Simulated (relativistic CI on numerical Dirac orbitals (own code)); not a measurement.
**Es⁵⁵⁺: sensitivity of the levels to the model**

Base calculation: Dirac-Coulomb-Breit CI, orbitals from a KLI potential per configuration, model QED (radiative potential, 1s self-energy scaled to tabulated hydrogen-like ionisation energies), unscaled Slater integrals.

CI space (outside the closed core [Ar] 3d10): 4s2.4p6.4d8, 4s2.4p6.4d7.4f, 4s2.4p5.4d9, 4s2.4p5.4d8.4f, 4s.4p6.4d9, 4s.4p6.4d8.4f, 4s2.4p6.4d7.5s, 4s2.4p6.4d6.4f.5s, 4s2.4p6.4d7.5p, 4s2.4p5.4d8.5s, 4s2.4p6.4d7.5f, 4s2.4p6.4d6.5s.5p, 4p6.4d9.4f, 4s.4p6.4d7.4f.5s, 4s2.4p5.4d8.5d, 4s2.4p6.4d7.6p, 4s.4p6.4d8.5p, 4s2.4p5.4d8.5g, 4s2.4p6.4d7.6f, 4p6.4d9.5p, 4s2.4p5.4d8.6s, 4p6.4d8.4f.5s, 4s2.4p6.4d7.7p, 4p6.4d10, 4p5.4d10.4f, 4p6.4d9.5s, 4p5.4d10.5s, 4p5.4d9.4f.5s. Double excitations out of closed p, d and f shells are left out; levels of such configurations are missing from the list, as are those of other unlisted configurations, and high levels can miss mixing partners. These lack a partner that the ground configuration has and come out too high: 4s2.4p5.4d8.5d, 4s2.4p5.4d8.5g, 4s2.4p5.4d8.6s.

Variants: (1) valence Slater integrals scaled by 0.9; (2) one mean potential for all configurations. Shifts of the energy above 4s2.4p6.4d8 3F_4, in eV, for the lowest level and the first level of each name with at least 55 % of one term (blank where a level changes its place among those of its configuration and J or its character, or is not in the variant):

```tsv
Level	Base	Δ(1)	Δ(2)
4s2.4p6.4d8 3F_4	0.000	0.000	0.000
4s2.4p6.4d8 3F_3	79.552	+0.115	+0.005
4s2.4p6.4d8 3P_1	88.336	-0.749	+0.003
4s2.4p6.4d8 1G_4	88.532	-0.813	+0.004
4s2.4p6.4d8 3F_2	163.770	-0.228	+0.010
4s2.4p6.4d7.4f 3D°_1	319.949	+0.189	-0.243
4s2.4p6.4d7.4f 3P°_0	326.952	-0.517	-0.242
4s2.4p6.4d7.4f 5D°_0	394.777	+0.713	-0.250
```

At this charge energies of transitions that change n are usually good to better than 1 %, and those within a shell (Δn = 0) to a few per cent.

Ionisation energy from the two ground configurations alone: base 3449.53 eV. The NIST ASD value (theoretical) is 3449 eV.

LS names give the leading component of a level, which can be under half, so a name can repeat, a term be missing and a line seem to break the LS rules.

Cost: 3 timed runs behind this took 4.8 to 5.5 s of wall time each, on one thread of Arm Neoverse V2. The hosts were shared, so the times are rough.
